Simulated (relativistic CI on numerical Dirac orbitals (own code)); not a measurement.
Calculated at this level of theory: Dirac-Coulomb-Breit CI, KLI orbitals optimised for each configuration, QED by a radiative potential, unscaled Slater integrals (own radial code, finite nucleus).

The strongest absorption lines from the ground level of an ion, among the configurations computed and to levels below about 38100 eV (vacuum wavelength in Å, gf): 0.3268 (0.026), 0.3309 (0.024), 0.3579 (0.059), 0.3677 (0.061), 0.4503 (0.17), 0.4897 (0.27), 1.6025 (0.5), 37.490 (0.0078).

**Question.** Which ion is it?
A. Rg CIX
B. Lr XCIX
C. Lr CI
D. Fr LXXXV

**Answer.** C. Lr CI has 3 electrons and the ground level 2s 2S_1/2; the strongest line goes to 2p 2P°_3/2. The pattern of lines fixes the number of electrons, and along that sequence the line energies rise steadily with the charge (about as its square where n changes within one kind of shell, about linearly where n is kept but much faster in heavy ions where fine structure, which grows about as Z⁴, sets the gap, and irregularly where shells cross), which fixes Z. Configurations outside the model, such as inner-shell arrays, can give stronger lines. At this charge energies of transitions that change n are usually good to better than 1 %, and those within a shell (Δn = 0) to a few per cent.

The calculation behind this took 0.64 s of wall time on one thread (processor not recorded).
